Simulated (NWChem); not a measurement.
|  | SMILES | formula | geometry optimised at |
|---|---|---|---|
| A | FB(S)S | BH2S2F | PBE0/def2-SVP |
| B | O=C1COC1=C | C4H4O2 | B3LYP/6-31G* (spherical d) |
| C | c1cscn1 | C3H3NS | PBE0/def2-SVP |
| D | C[Si@H](N)F | CH6FNSi | PBE0/def2-SVP |

Rank by dipole moment, lowest first, as NWChem gives it at revPBE/def2-SVP. Flexible species stand in one conformer each, which need not be the lowest.

B (1.11 D), C (1.46 D), D (1.84 D), A (2.24 D)
